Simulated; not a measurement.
Reactions of CBCl₂NO, SMILES `O=C=NB(Cl)Cl`.

Program: an electronic-structure code. Geometries: PBE0-D4/def2-TZVP. ΔE: electronic, gas phase. CBS: MP2 limit from def2 TZ/QZ plus the TZ coupled-cluster correction, frozen cores. This one scheme is used for every species. Functionals use def2-TZVPP. def2 core potentials past Kr. For Ge, I, Se outer-core shells are correlated without core-valence functions, which leaves a few kJ/mol of doubt a bond. Scalar relativity is left out up to krypton. Each species was taken in one conformer, which may not be the lowest.

| reaction | r2SCAN-D4 (eV) |
| --- | --- |
| `O=C=NB(Cl)Cl` + `[AlH2][GeH3]` → `Cl[B](Cl)[GeH3]` + `O=C=[N][AlH2]` | -0.15 |
| `O=C=NB(Cl)Cl` + `C[SeH]` → `C[Se]B(Cl)Cl` + `N=C=O` | 0.24 |
| `O=C=NB(Cl)Cl` + ethanol → `CCOB(Cl)Cl` + `N=C=O` | -0.44 |
| `O=C=NB(Cl)Cl` + `CB(Cl)O[SiH3]` → `[SiH3]OB(Cl)Cl` + `CB(Cl)N=C=O` | -0.02 |
| `O=C=NB(Cl)Cl` + CH₃OH → `COB(Cl)Cl` + `N=C=O` | -0.42 |
| `O=C=NB(Cl)Cl` + `OCC(F)(F)F` → `FC(F)(F)COB(Cl)Cl` + `N=C=O` | -0.27 |
| `O=C=NB(Cl)Cl` + HI → `ClB(Cl)I` + `N=C=O` | 0.49 |
| `O=C=NB(Cl)Cl` + ethane → `CCB(Cl)Cl` + `N=C=O` | 0.94 |
| `O=C=NB(Cl)Cl` + `ClB[SeH]` → `ClB(Cl)[SeH]` + `O=C=NBCl` | 0.03 |

Q: Give the CCSD(T)/CBS values in the same order. (Estimate.)

A: Computed: -0.26, 0.19, -0.47, -0.02, -0.43, -0.29, 0.42, 0.88, 0.01 eV.

Largest T1 diagnostic: 0.018, for `N=C=O`.

Wall times of runs on species here: PBE0-D4/def2-TZVP vibrational analysis (22 runs), 3.6 s to 3.8 min each. They ran on 2 to 4 threads of various AMD EPYC and Arm Neoverse processors (where recorded), plus one NVIDIA H100 GPU for one of the runs. Some shared hosts and GPUs; development build.
